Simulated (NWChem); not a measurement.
System: GaH$_{2}$OCl$_{2}$F; SMILES of its parts O.[F][Ga]([Cl])[Cl]

NWChem input:

```
start job
memory heap 200 mb stack 900 mb global 1100 mb
geometry units angstroms noautoz
  Ga    -0.147588    -0.108996     0.160230
  F     -1.436392    -0.249543     1.355975
  Cl     0.584761     1.879467    -0.211098
  Cl     1.106663    -1.806412    -0.138702
  O     -1.610429    -0.131774    -1.299910
  H     -1.632881     0.723262    -1.755908
  H     -2.425466    -0.190298    -0.774111
end
basis spherical
  * library aug-cc-pvdz
end
dft
  xc pbe0
  iterations 150
  mulliken
end
task dft energy
```

Coordinates come from a PBE0/def2-SVP optimisation.

Give the results of this calculation. (PBE0/aug-cc-pVDZ.) Quantities: basis functions; energy (Ha); highest occupied level (eV); orbital gap (eV); dipole (D).


```json
{
 "number_of_basis_functions": "154",
 "energy (Ha)": "-3020.99",
 "highest occupied level (eV)": "-9.11",
 "orbital gap (eV)": "7.59",
 "dipole (D)": "4.25"
}
```
